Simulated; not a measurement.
Ionisation ladder of cadmium, from Cd XXIII to Cd XLIII. Each ion is in the ground configuration listed by NIST, and IE = E(next ion) - E(this ion). All-electron calculation, non-relativistic Kohn-Sham, TPSS, spin-polarised, spherical densities, point nucleus; open shells are filled with parallel spins first (spin-orbit coupling, left out, can overturn this in heavy ions); meta-GGA in the generalised Kohn-Sham scheme; relativity is left out, which matters for an element this heavy. Program: a radial shooting solver on a logarithmic mesh with Libxc functionals.

species     configuration  IE, Delta-SCF (eV)  -e(HOMO) (eV)     HOMO  IE, NIST (eV)       kind  error (eV)
Cd XXIII         [Ar] 3d8              1100.9         1067.2  3d down           1095     theory        +5.9
Cd XXIV          [Ar] 3d7              1168.9         1134.7  3d down           1167     theory        +1.9
Cd XXV           [Ar] 3d6              1237.9         1203.2  3d down           1237     theory        +0.9
Cd XXVI          [Ar] 3d5              1329.9         1293.4    3d up           1320     theory        +9.9
Cd XXVII         [Ar] 3d4              1403.5         1366.5    3d up           1401     theory        +2.5
Cd XXVIII        [Ar] 3d3              1478.4         1440.8    3d up           1477     theory        +1.4
Cd XXIX          [Ar] 3d2              1554.4         1516.2    3d up           1558     theory        -3.6
Cd XXX           [Ar] 3d1              1631.2         1592.7    3d up           1635     theory        -3.8
Cd XXXI              [Ar]              1848.2         1814.3       3p           1852  semi-emp.        -3.8
Cd XXXII     [Ne] 3s2 3p5              1915.9         1882.1  3p down           1918  semi-emp.        -2.0
Cd XXXIII    [Ne] 3s2 3p4              1982.5         1949.5  3p down           1998  semi-emp.       -15.5
Cd XXXIV     [Ne] 3s2 3p3              2073.5         2038.2    3p up           2091  semi-emp.       -17.5
Cd XXXV      [Ne] 3s2 3p2              2143.7         2108.7    3p up           2195  semi-emp.       -51.3
Cd XXXVI     [Ne] 3s2 3p1              2212.8         2178.5    3p up           2250  semi-emp.       -37.2
Cd XXXVII        [Ne] 3s2              2355.6         2326.3       3s           2427  semi-emp.       -71.4
Cd XXXVIII       [Ne] 3s1              2430.4         2400.8    3s up         2498.6  semi-emp.       -68.3
Cd XXXIX             [Ne]              5819.5         5723.0       2p           5839  semi-emp.       -19.5
Cd XL        [He] 2s2 2p5              6011.8         5915.9  2p down           6039  semi-emp.       -27.2
Cd XLI       [He] 2s2 2p4              6199.8         6107.1  2p down           6257  semi-emp.       -57.2
Cd XLII      [He] 2s2 2p3              6463.3         6362.5    2p up           6460  semi-emp.        +3.3
Cd XLIII     [He] 2s2 2p2              6664.1         6564.0    2p up           6869  semi-emp.      -204.9

Reference values: NIST Atomic Spectra Database (exp. = measured, semi-emp. = semi-empirical, theory = theoretical value adopted there). The ionisation energy per charge of the ion left behind rises most, in proportion, at Cd XXXIX ([Ne]), from 63.957 to 149.22 eV. Against the entries that are not theoretical the mean signed error is -1.2 % and the largest -3.0 %. Relativity is left out here, which matters for elements this heavy. Open shells are spherical and high-spin; term and fine-structure splittings are not resolved.

Timing: 22 timed runs behind this took 0.05 to 0.12 s of wall time each (median 0.095 s), on one thread (processor not recorded).
